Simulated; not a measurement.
Species: Po0.5+. Configuration: [Hg] 6p(up 2.5, down 1) (fractional occupations, a model configuration).

Calculated with a radial shooting solver on a logarithmic mesh with Libxc functionals: scalar-relativistic Kohn-Sham, PBE, spin-polarised, spherical densities, finite nucleus; Fermi nuclear charge, rms radius 5.5628 fm.

Energy parts (eV):
total: -603693.31
kinetic: 686657.37
electron-nucleus: -1510031.39
Hartree: 230635.87
exchange-correlation: -10955.17

Orbitals (lengths in bohr, moments of r in powers of bohr; r(max) is where P^2 peaks):
orbital	occ.	eigenvalue (eV)	r(max)
1s up	1	-93214.67	0.009481
1s down	1	-93214.65	0.009481
2s up	1	-16828.59	0.05526
2s down	1	-16828.59	0.05526
2p up	3	-14361.71	0.04622
2p down	3	-14361.69	0.04622
3s up	1	-4087.556	0.1559
3s down	1	-4087.543	0.1559
3p up	3	-3384.839	0.1565
3p down	3	-3384.823	0.1565
3d up	5	-2688.327	0.1275
3d down	5	-2688.313	0.1275
4s up	1	-953.7306	0.3496
4s down	1	-953.7077	0.3496
4p up	3	-723.4186	0.3697
4p down	3	-723.3941	0.3697
4d up	5	-463.0479	0.3748
4d down	5	-463.0202	0.3748
4f up	7	-177.2416	0.3346
4f down	7	-177.2100	0.3346
5s up	1	-175.8482	0.7532
5s down	1	-175.7811	0.7532
5p up	3	-110.2985	0.8395
5p down	3	-110.2332	0.8396
5d up	5	-37.3739	0.9975
5d down	5	-37.2035	0.9970
6s up	1	-21.1539	1.789
6s down	1	-20.3077	1.776
6p up	2.5	-9.5977	2.273
6p down	1	-8.6258	2.263

The highest occupied level is 6p down at -8.626 eV. The spin density at the nucleus is -9.99 e/bohr^3 (1s -0.56, 2s 0.19, 3s 0.19, 4s 0.09, 5s 0.55, 6s -10.46). The electron density at the nucleus is 3.488e+06 e/bohr^3 (large components only).

Cost: the run behind this took 0.26 s of wall time on one thread (processor not recorded).
